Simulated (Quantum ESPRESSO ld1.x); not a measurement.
The numbers below are computed, except where a source is named.
Species: Ra+. Configuration: [Rn] 5f1 (not the ground configuration). Level of theory: scalar-relativistic Kohn-Sham, LDA (Slater exchange, Perdew-Zunger correlation), spin-polarised, spherical densities, point nucleus; open shells are filled with parallel spins first (ld1.x of Quantum ESPRESSO 7.5).

Unscreened Slater integrals over Kohn-Sham orbitals (cm^-1). They are taken over the spin-up orbitals.

integral,value
"F0(5f,5f)",46456
"F2(5f,5f)",17913
"F4(5f,5f)",10661
"F6(5f,5f)",7530.1
"F0(5f,6p)",62578
"F2(5f,6p)",25096
"G2(5f,6p)",19982
"G4(5f,6p)",13502
"F0(5f,6s)",67184
"G3(5f,6s)",16279
"F0(5f,5d)",74394
"F2(5f,5d)",20896
"F4(5f,5d)",11590
"G1(5f,5d)",20086
"G3(5f,5d)",12093
"G5(5f,5d)",8509.2
"F0(6p,6p)",94169
"F2(6p,6p)",51259
"F0(6p,6s)",103530
"G1(6p,6s)",64105
"F0(6p,5d)",115580
"F2(6p,5d)",37568
"G1(6p,5d)",11967
"G3(6p,5d)",11037
"F0(6s,6s)",117750
"F0(6s,5d)",138960
"G2(6s,5d)",25480
"F0(5d,5d)",198040
"F2(5d,5d)",104780
"F4(5d,5d)",70977

Derived for the open shells (J is the average intra-shell exchange parameter used in DFT+U). 5f: F4/F2 = 0.595, F6/F2 = 0.420, J = (286 F2 + 195 F4 + 250 F6)/6435 = 1412 cm^-1.

The run behind this took 1 s of wall time on one thread of Intel Xeon at 2.6 GHz. The host was shared with other jobs.
